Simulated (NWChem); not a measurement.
```
                         SMILES        formula  geometry optimised at
-  ----------------------------  -------------  ---------------------
A                    [F][Pb][I]  PbIF, singlet          PBE0/def2-SVP
B             [Si](Cl)(Cl)(Cl)O        SiHOCl3          PBE0/def2-SVP
C                    C[O][AlH2]         CH5AlO          PBE0/def2-SVP
D  [CH3][Ge]([NH2])([NH2])[NH2]        CH9GeN3          PBE0/def2-SVP
```

Task: Rank by dipole moment, lowest first, as NWChem gives it at B3LYP/def2-SVP; def2 core potentials past Kr. Flexible species stand in one conformer each, which need not be the lowest.

Result: C (0.97 D), B (1.78 D), D (2.31 D), A (4.25 D)
